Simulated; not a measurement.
Values are calculated unless marked as measured or tabulated.
Np44+, 49 electrons, occupied as [Kr] 4d10 4f3. Level of theory: scalar-relativistic Kohn-Sham, SCAN, spin-polarised, spherical densities, finite nucleus; open shells are filled with parallel spins first (spin-orbit coupling, left out, can overturn this in heavy ions); meta-GGA in the generalised Kohn-Sham scheme; Fermi nuclear charge, rms radius 5.7436 fm (a radial shooting solver on a logarithmic mesh with Libxc functionals).

Radial electron density D(r) = 4 pi r^2 rho(r):

| r (bohr) | D(r) (e/bohr) | spin D(r) |
|---|---|---|
| 0.0005383 | 10.15 | -0.000105 |
| 0.0006069 | 11.98 | -0.000124 |
| 0.0006843 | 14.11 | -0.000145 |
| 0.0007715 | 16.58 | -0.000170 |
| 0.0008699 | 19.44 | -0.000199 |
| 0.0009808 | 22.73 | -0.000232 |
| 0.001106 | 26.51 | -0.000269 |
| 0.001247 | 30.81 | -0.000311 |
| 0.001406 | 35.69 | -0.000359 |
| 0.001585 | 41.16 | -0.000411 |
| 0.001787 | 47.27 | -0.000469 |
| 0.002015 | 54.02 | -0.000532 |
| 0.002272 | 61.38 | -0.000600 |
| 0.002562 | 69.31 | -0.000672 |
| 0.002888 | 77.71 | -0.000747 |
| 0.003256 | 86.44 | -0.000824 |
| 0.003672 | 95.31 | -0.000902 |
| 0.00414 | 104.1 | -0.000979 |
| 0.004668 | 112.4 | -0.00105 |
| 0.005263 | 119.9 | -0.00113 |
| 0.005934 | 126.2 | -0.00121 |
| 0.00669 | 131.0 | -0.00130 |
| 0.007543 | 133.9 | -0.00140 |
| 0.008505 | 134.8 | -0.00155 |
| 0.009589 | 133.6 | -0.00176 |
| 0.01081 | 130.6 | -0.00206 |
| 0.01219 | 126.5 | -0.00250 |
| 0.01374 | 122.2 | -0.00312 |
| 0.0155 | 119.0 | -0.00395 |
| 0.01747 | 118.2 | -0.00500 |
| 0.0197 | 120.9 | -0.00625 |
| 0.02221 | 127.9 | -0.00758 |
| 0.02504 | 138.8 | -0.00879 |
| 0.02824 | 152.5 | -0.00950 |
| 0.03184 | 166.5 | -0.00912 |
| 0.0359 | 177.7 | -0.00673 |
| 0.04047 | 183.3 | -0.000837 |
| 0.04563 | 181.6 | 0.0112 |
| 0.05145 | 173.0 | 0.0342 |
| 0.05801 | 160.8 | 0.0774 |
| 0.06541 | 150.0 | 0.156 |
| 0.07375 | 145.4 | 0.297 |
| 0.08315 | 149.5 | 0.542 |
| 0.09375 | 159.8 | 0.948 |
| 0.1057 | 169.8 | 1.59 |
| 0.1192 | 171.2 | 2.55 |
| 0.1344 | 158.9 | 3.87 |
| 0.1515 | 134.7 | 5.53 |
| 0.1708 | 107.3 | 7.45 |
| 0.1926 | 87.74 | 9.38 |
| 0.2172 | 81.82 | 11.0 |
| 0.2448 | 86.82 | 11.8 |
| 0.2761 | 93.12 | 11.6 |
| 0.3113 | 90.88 | 10.3 |
| 0.3509 | 76.69 | 8.14 |
| 0.3957 | 54.75 | 5.69 |
| 0.4461 | 32.62 | 3.46 |
| 0.503 | 16.02 | 1.81 |
| 0.5672 | 6.389 | 0.794 |
| 0.6395 | 2.031 | 0.287 |
| 0.721 | 0.5036 | 0.0831 |
| 0.8129 | 0.09508 | 0.0187 |
| 0.9166 | 0.01329 | 0.00318 |
| 1.033 | 0.001331 | 0.000391 |

D(r) has 4 maxima, at r = 0.00837, 0.0418, 0.114, 0.287 bohr, and minima at 0.0171, 0.0737, 0.215 bohr, inside which lie 1.84, 10.86, 29.55 electrons.

Time and hardware: the calculation behind this took 0.2 s of wall time on one thread (processor not recorded).
